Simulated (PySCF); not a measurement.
**What settings do to a single point of [Eu(C6H6)2]3+**

The sound run of [Eu(C6H6)2]3+ (singlet in the valence; each metal's 4f electrons, 6 of them, lie in its core potential, out of spins and levels) uses PySCF 2.14.0, RKS PBE, Eu lcecp-1-SVP with ECP52, C def2-SVP, H def2-SVP; non-relativistic Hamiltonian with scalar-relativistic core potentials where named; density fitting; no spin-orbit coupling, grid (50, 194), threshold 1e-8 Eh and 55 cycles, at the relaxed geometry:

```xyz
25

Eu    0.6615    0.2404    0.0002
C     1.1591    0.2806    2.8005
C     0.1992    1.3068    2.5880
C    -1.0883    0.9825    2.0798
C    -1.4183   -0.3693    1.7901
C    -0.4567   -1.3961    1.9987
C     0.8303   -1.0706    2.5062
H     2.1442    0.5270    3.2389
H     0.4391    2.3520    2.8586
H    -1.8493    1.7755    1.9636
H    -2.4395   -0.6284    1.4601
H    -0.7271   -2.4528    1.8225
H     1.5616   -1.8739    2.7136
C     1.1763   -0.4296   -2.7142
C     0.2593   -1.4139   -2.2532
C    -1.0430   -1.0317   -1.8344
C    -1.4296    0.3372   -1.8732
C    -0.5131    1.3200   -2.3337
C     0.7901    0.9369   -2.7543
H     2.1735   -0.7332   -3.0838
H     0.5447   -2.4820   -2.2679
H    -1.7734   -1.8046   -1.5365
H    -2.4599    0.6297   -1.6039
H    -0.8277    2.3773   -2.4098
H     1.4864    1.6964   -3.1559
```

There Eu1 has a Mulliken charge of 1.19 e and the dipole about the centre of mass is 0.02 D. Each run below changes one thing and starts from free metal ions and neutral atoms unless it says otherwise; with 55 cycles, smearing, a level shift and second-order steps follow where DIIS fails, and their cycles count. Energy shifts count from the sound run. On f atoms grids over 110 angular points are at least (60, 302).

| change | outcome | cycles | energy shift (eV) | largest force component (eV/Å) | charge on Eu1 (e) | dipole about the centre of mass (D) |
| --- | --- | --- | --- | --- | --- | --- |
| threshold 0.001 | converged | 7 | 0.0016 | 0.03 | 1.19 | 0.05 |

Q: One further run converged with energy shift (eV) 3.59, largest force component (eV/Å) 2.59, charge on Eu1 (e) 1.03, dipole about the centre of mass (D) 0.01. Which change was it?
A. all coordinates × 0.94
B. start from the bare core Hamiltonian, limit 99 cycles
C. charge changed by -3, spin kept, limit 85 cycles

A: A.

Q: And the other changes listed?

A: 
```
                                               change    outcome  cycles  energy shift (eV)  largest force component (eV/Å)  charge on Eu1 (e)  dipole about the centre of mass (D)
start from the bare core Hamiltonian, limit 99 cycles  converged      19             0.0000                            0.01               1.19                                 0.02
     charge changed by -3, spin kept, limit 85 cycles    refused       –                  –                               –                  –                                    –
```

Forces carry noise of the integration grid, about 0.01 to 0.03 eV/Å.

No frequency check is given that shows the relaxed geometry to be a minimum, and it was reached by following one of several unstable modes of a saddle point. An lcecp potential fixes the number of 4f electrons, so in runs with it no electron can move into or out of that shell.

Cost: 5 of the runs behind this (PySCF; inputs of 25 atoms) took 14 s to 4.4 min of wall time each (median 18 s), on 8 threads of Arm Neoverse V1. The hosts were shared with other jobs.
